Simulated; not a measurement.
CH7BO2SSi can be A, `C[SiH2]SB(O)O`, or B, `COB(S)O[SiH3]`.

Gas-phase electronic energies from the program, PBE0-D4/def2-TZVP geometries. CCSD(T)/CBS is the MP2 limit (def2-TZVPP, def2-QZVPP) plus CCSD(T) − MP2 in def2-TZVPP, frozen cores. DFT in def2-TZVPP. B3LYP here is the variant with VWN-RPA as its local correlation; programs differ in this. One conformer a species, not always the lowest.

**Question.** Which isomer does CCSD(T)/CBS put lower? Give the gap. (An estimate is asked.)

**Answer.** The calculation gave: A, by 73.2 kJ/mol.

**Question.** Give E(B) − E(A) in kJ/mol with MP2/def2-TZVPP, r2SCAN-D4, PBE-D4, CCSD(T)/def2-TZVPP, B3LYP, CCSD/def2-TZVPP, PBE0-D4. (An estimate is asked.)

**Answer.** Computed: MP2/def2-TZVPP 78.1, r2SCAN-D4 77.6, PBE-D4 83.9, CCSD(T)/def2-TZVPP 67.9, B3LYP 59.2, CCSD/def2-TZVPP 64.2, PBE0-D4 82.7. None reverses the order clearly.

Largest T1 diagnostic: 0.012.

In def2-TZVPP, CCSD(T) changes the Hartree–Fock value by +27.0 kJ/mol (the triples alone add +3.7 kJ/mol) and MP2 changes it by +37.1 kJ/mol. The D4 term adds +3.0 kJ/mol with B3LYP and +1.4 kJ/mol with PBE0; it sums over pairs of atoms, weighted by their polarisabilities, and B3LYP, whose exchange is more repulsive, gets the larger term.

Wall-clock times of runs on species here (13 atoms): PBE0-D4/def2-TZVPP single point (2 runs), 3.5 to 3.9 s each; PBE0-D4/def2-TZVP relaxation (2 runs), 35 to 85 s each. They ran on one NVIDIA H100 GPU, with 2 threads of AMD EPYC 7R13. The hosts and some GPUs were shared, and the program was a development build.
